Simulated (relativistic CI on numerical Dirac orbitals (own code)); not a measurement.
## Cf VIII: sensitivity of the levels to the model

Base calculation: Dirac-Coulomb-Breit CI, KLI orbitals optimised for each configuration, QED by a radiative potential, unscaled Slater integrals.

Configurations in the expansion (outside the closed core [Xe] 4f14 5d10 6p6): 5f5.6s2, 5f4.6s2.6d, 5f4.6s2.7s, 5f4.6s2.5g, 5f6.6s, 5f4.6s2.7d, 5f3.6s2.7s.7p, 5f4.6s2.8s, 5f3.6s2.7s2, 5f2.6s2.6d.7s2, 5f2.6s2.5g.7s2, 5f2.6s2.7s2.7d, 5f2.6s2.7s2.8s. Double excitations out of closed p, d and f shells are left out; levels of such configurations are missing from the list, as are those of other unlisted configurations, and high levels can miss mixing partners.

Variants: (1) one mean potential for all configurations; (2) non-relativistic limit. Shifts of the energy above 5f5.6s2 6H°_5/2, in cm⁻¹, for the lowest level and the first level of each name with at least 55 % of one term (blank where a level changes its place among those of its configuration and J or its character, or is not in the variant):

| Level | Base | Δ(1) | Δ(2) |
| --- | --- | --- | --- |
| 5f5.6s2 6H°_5/2 | 0.0 | 0.0 | 0.0 |
| 5f5.6s2 6H°_7/2 | 6932.7 | -352.4 | -6932.7 |
| 5f5.6s2 6H°_9/2 | 12853.6 | -544.1 | -12853.6 |
| 5f5.6s2 6F°_3/2 | 13642.7 | -207.8 | -7207.1 |
| 5f5.6s2 6F°_1/2 | 14561.9 | -315.7 | -8126.3 |
| 5f5.6s2 6H°_11/2 | 17605.5 | -598.0 | -17605.5 |
| 5f5.6s2 6F°_7/2 | 19290.0 | -386.4 | -12854.3 |
| 5f5.6s2 6H°_13/2 | 21318.5 | -549.6 | -21318.5 |
| 5f5.6s2 6F°_9/2 | 24821.1 | -503.6 | -18385.5 |
| 5f5.6s2 6F°_11/2 | 29718.2 | -533.8 | -23282.5 |
| 5f5.6s2 4F°_3/2 | 30270.8 | -332.7 | -6614.7 |
| 5f5.6s2 4I°_9/2 | 31924.7 | -135.6 | -8573.4 |
| 5f5.6s2 4M°_17/2 | 36100.7 | -301.5 | -12603.9 |
| 5f5.6s2 2P°_1/2 | 37416.8 | -24.0 |  |
| 5f5.6s2 4M°_19/2 | 41627.7 | -368.9 | -18130.9 |
| 5f5.6s2 4G°_5/2 | 51302.3 | -254.9 |  |
| 5f5.6s2 4K°_17/2 | 51666.8 | -594.3 |  |
| 5f5.6s2 4K°_15/2 | 54613.0 | -626.6 |  |
| 5f5.6s2 4P°_1/2 | 55328.4 | -516.8 | -21059.5 |
| 5f5.6s2 2N°_19/2 | 58259.2 | -513.7 | -18880.8 |

At this charge configurations can still be misplaced by up to about 7 % of their energy. Terms inside the open d or f shell come out 10 to 20 % too wide with unscaled integrals. Levels and lines within the n = 5 or 6 shells can be off by up to 10 % or somewhat more, and those that change n by about 2 %, since core polarisation is missing.

Ionisation energy from the two ground configurations alone: base 112.509 eV. The NIST ASD value (theoretical) is 112.9 eV.

LS names give the leading component of a level, which can be under half, so a name can repeat, a term be missing and a line seem to break the LS rules.

Run times: 3 timed runs behind this took 6.1 to 10 s of wall time each, on one thread of Intel Xeon Platinum 8375C (Ice Lake). The hosts were shared with other jobs, which can slow a run.
